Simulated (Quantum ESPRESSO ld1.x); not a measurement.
Input file for ld1.x (Quantum ESPRESSO 7.5):

```
 &input
    zed=101.0,
    iswitch=1,
    rel=2,
    dft='RXC-VWN',
    config='[Hg] 5f2 6p0 7s0',
    rel_dist='energy',
    lsmall=.true.,
    prefix='ld1',
    max_out_wfc=37,
    file_charge='ld1.rho',
 /
```

It prints (banner and zero overlaps left out):

```
     Program LD1 v.7.5 starts

     --------------------------- All-electron run ----------------------------

     dirac relativistic calculation

     atomic number is101.00
     dft =RXC-VWN   lsd =0 sic =0 latt =0  beta=0.20 tr2=1.0E-14
     Exchange-correlation= RXC-VWN
                           (   3   2   0   0   0   0   0)
     mesh =2153 r(mesh) =  99.57185 a.u. xmin = -8.00 dx = 0.00800
     1 Ry =  13.60569312 eV, c = 137.03599908

     n l j   nl                  e(Ry)          e(Ha)          e(eV)
     Spin orbit split results
     1 0 0.5 1S 1( 2.00)    -10689.4628     -5344.7314   -145437.5506
     2 0 0.5 2S 1( 2.00)     -2097.5184     -1048.7592    -28538.1920
     2 1 0.5 2P 1( 2.00)     -2028.1084     -1014.0542    -27593.8204
     2 1 1.5 2P 1( 4.00)     -1582.6098      -791.3049    -21532.5029
     3 0 0.5 3S 1( 2.00)      -568.3171      -284.1585     -7732.3477
     3 1 0.5 3P 1( 2.00)      -537.1458      -268.5729     -7308.2404
     3 1 1.5 3P 1( 4.00)      -431.7836      -215.8918     -5874.7156
     4 0 0.5 4S 1( 2.00)      -174.7639       -87.3820     -2377.7843
     4 1 0.5 4P 1( 2.00)      -160.4079       -80.2039     -2182.4605
     4 1 1.5 4P 1( 4.00)      -131.5040       -65.7520     -1789.2029
     3 2 1.5 3D 1( 4.00)      -385.0493      -192.5246     -5238.8622
     3 2 2.5 3D 1( 6.00)      -364.8671      -182.4335     -4964.2697
     5 0 0.5 5S 1( 2.00)       -63.1141       -31.5571      -858.7113
     5 1 0.5 5P 1( 2.00)       -57.0726       -28.5363      -776.5122
     5 1 1.5 5P 1( 4.00)       -49.0429       -24.5215      -667.2629
     4 2 1.5 4D 1( 4.00)      -109.4704       -54.7352     -1489.4208
     4 2 2.5 4D 1( 6.00)      -104.3343       -52.1672     -1419.5408
     6 0 0.5 6S 1( 2.00)       -29.9605       -14.9803      -407.6334
     5 2 1.5 5D 1( 4.00)       -40.1363       -20.0682      -546.0826
     5 2 2.5 5D 1( 6.00)       -38.8424       -19.4212      -528.4774
     4 3 2.5 4F 1( 6.00)       -75.2107       -37.6054     -1023.2939
     4 3 3.5 4F 1( 8.00)       -73.7598       -36.8799     -1003.5534
     5 3 2.5 5F 1( 2.00)       -28.2154       -14.1077      -383.8902
     5 3 3.5 5F 1( 0.00)       -27.9249       -13.9625      -379.9380
     6 1 0.5 6P 1( 0.00)       -27.4938       -13.7469      -374.0727
     6 1 1.5 6P 1( 0.00)       -24.8735       -12.4367      -338.4207
     7 0 0.5 7S 1( 0.00)       -17.6873        -8.8437      -240.6481
     Averaged results
     1 0     1S 1( 2.00)    -10689.4628     -5344.7314   -145437.5506
     2 0     2S 1( 2.00)     -2097.5184     -1048.7592    -28538.1920
     2 1     2P 1( 6.00)     -1731.1093      -865.5547    -23552.9420
     3 0     3S 1( 2.00)      -568.3171      -284.1585     -7732.3477
     3 1     3P 1( 6.00)      -466.9043      -233.4522     -6352.5572
     4 0     4S 1( 2.00)      -174.7639       -87.3820     -2377.7843
     4 1     4P 1( 6.00)      -141.1386       -70.5693     -1920.2888
     3 2     3D 1(10.00)      -372.9400      -186.4700     -5074.1067
     5 0     5S 1( 2.00)       -63.1141       -31.5571      -858.7113
     5 1     5P 1( 6.00)       -51.7195       -25.8597      -703.6793
     4 2     4D 1(10.00)      -106.3888       -53.1944     -1447.4928
     6 0     6S 1( 2.00)       -29.9605       -14.9803      -407.6334
     5 2     5D 1(10.00)       -39.3600       -19.6800      -535.5195
     4 3     4F 1(14.00)       -74.3816       -37.1908     -1012.0136
     5 3     5F 1( 2.00)       -28.0494       -14.0247      -381.6318
     6 1     6P 1( 0.00)       -25.7469       -12.8735      -350.3047
     7 0     7S 1( 0.00)       -17.6873        -8.8437      -240.6481

     final scf error:  5.0E-15 reached in  35 iterations

     Etot =  -71254.701749 Ry,  -35627.350875 Ha, -969469.605572 eV

     Ekin =   92714.436447 Ry,   46357.218224 Ha, 1261444.170372 eV
     Encl = -186684.218754 Ry,  -93342.109377 Ha,-2539968.191274 eV
     Eh   =   23593.106978 Ry,   11796.553489 Ha,  321000.573364 eV
     Exc  =    -878.026421 Ry,    -439.013210 Ha,  -11946.158034 eV

     normalization and overlap integrals

     s(1S/1S) =  1.000000  <r> =   0.0118  <r2> =    0.0002  r(max) =   0.0068
     s(2S/2S) =  1.000000  <r> =   0.0488  <r2> =    0.0029  r(max) =   0.0418
     s(2P/2P) =  1.000000  <r> =   0.0390  <r2> =    0.0020  r(max) =   0.0299
     s(2P/2P) =  1.000000  <r> =   0.0505  <r2> =    0.0031  r(max) =   0.0392
     s(3S/3S) =  1.000000  <r> =   0.1277  <r2> =    0.0188  r(max) =   0.1192
     s(3P/3P) =  1.000000  <r> =   0.1193  <r2> =    0.0168  r(max) =   0.1100
     s(3P/3P) =  1.000000  <r> =   0.1398  <r2> =    0.0228  r(max) =   0.1291
     s(4S/4S) =  1.000000  <r> =   0.2748  <r2> =    0.0855  r(max) =   0.2631
     s(4P/4P) =  1.000000  <r> =   0.2717  <r2> =    0.0842  r(max) =   0.2589
     s(4P/4P) =  1.000000  <r> =   0.3105  <r2> =    0.1096  r(max) =   0.2967
     s(3D/3D) =  1.000000  <r> =   0.1198  <r2> =    0.0168  r(max) =   0.0992
     s(3D/3D) =  1.000000  <r> =   0.1257  <r2> =    0.0184  r(max) =   0.1040
     s(5S/5S) =  1.000000  <r> =   0.5488  <r2> =    0.3366  r(max) =   0.5320
     s(5P/5P) =  1.000000  <r> =   0.5625  <r2> =    0.3549  r(max) =   0.5406
     s(5P/5P) =  1.000000  <r> =   0.6343  <r2> =    0.4504  r(max) =   0.6095
     s(4D/4D) =  1.000000  <r> =   0.3033  <r2> =    0.1060  r(max) =   0.2828
     s(4D/4D) =  1.000000  <r> =   0.3143  <r2> =    0.1135  r(max) =   0.2920
     s(6S/6S) =  1.000000  <r> =   1.0178  <r2> =    1.1474  r(max) =   1.0089
     s(5D/5D) =  1.000000  <r> =   0.6727  <r2> =    0.5100  r(max) =   0.6395
     s(5D/5D) =  1.000000  <r> =   0.6933  <r2> =    0.5413  r(max) =   0.6603
     s(4F/4F) =  1.000000  <r> =   0.2955  <r2> =    0.1012  r(max) =   0.2429
     s(4F/4F) =  1.000000  <r> =   0.3007  <r2> =    0.1047  r(max) =   0.2468
     s(5F/5F) =  1.000000  <r> =   0.7784  <r2> =    0.6896  r(max) =   0.7153
     s(5F/5F) =  1.000000  <r> =   0.7881  <r2> =    0.7063  r(max) =   0.7268
     s(6P/6P) =  1.000000  <r> =   1.0610  <r2> =    1.2491  r(max) =   1.0501
     s(6P/6P) =  1.000000  <r> =   1.1659  <r2> =    1.5077  r(max) =   1.1652
     s(7S/7S) =  1.000000  <r> =   1.6549  <r2> =    3.0336  r(max) =   1.7107

     ------------------------ End of All-electron run ------------------------
```

Run on one thread of a shared host, so times are rough (Intel(R) Xeon(R) Processor @ 2.60GHz): 0.82 s of CPU time, 0.88 s wall, 35 iterations on 2153 mesh points.
